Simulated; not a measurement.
Reactions of `[AlH2][SiH2][ZnH]`.

Program: an electronic-structure code. Geometries: PBE0-D4/def2-TZVP. ΔE: electronic, gas phase. CBS: MP2 limit from def2 TZ/QZ plus the TZ coupled-cluster correction, frozen cores. This one scheme is used for every species. For Ge outer-core shells are correlated without core-valence functions, which leaves a few kJ/mol of doubt a bond. Scalar relativity is left out up to krypton. One conformer a species, not always the lowest.

(1) Order these by ΔE at CCSD(T)/CBS, lowest first. (An estimate is asked.)
A. `[AlH2][SiH2][ZnH]` + `O[SiH2]F` → `F[SiH2][O][ZnH]` + `[AlH2][SiH3]`
B. `[AlH2][SiH2][ZnH]` + `C[SiH2]N` → `C[SiH2][NH][ZnH]` + `[AlH2][SiH3]`
C. `[AlH2][SiH2][ZnH]` + `OCF` → `FC[O][ZnH]` + `[AlH2][SiH3]`
D. `[AlH2][SiH2][ZnH]` + `O[SiH2][BH][GeH3]` → `[AlH2][BH][GeH3]` + `O[SiH2][SiH2][ZnH]`
E. `[AlH2][SiH2][ZnH]` + `C=CN(C)C` → `C[N](C)[ZnH]` + `C=C[SiH2][AlH2]`

Largest T1 diagnostic: 0.016, for `FC[O][ZnH]`.

Results:

(1) A (-47.7 kJ/mol), C (-29.1 kJ/mol), B (-5.2 kJ/mol), E (+11.0 kJ/mol), D (+21.6 kJ/mol).

Wall-clock times of runs on species here: PBE0-D4/def2-TZVP vibrational analysis (13 runs), 24 s to 3.4 min each. They ran on 2 to 4 threads of various AMD EPYC, Arm Neoverse and Intel Xeon processors (where recorded). Some shared hosts; development build.
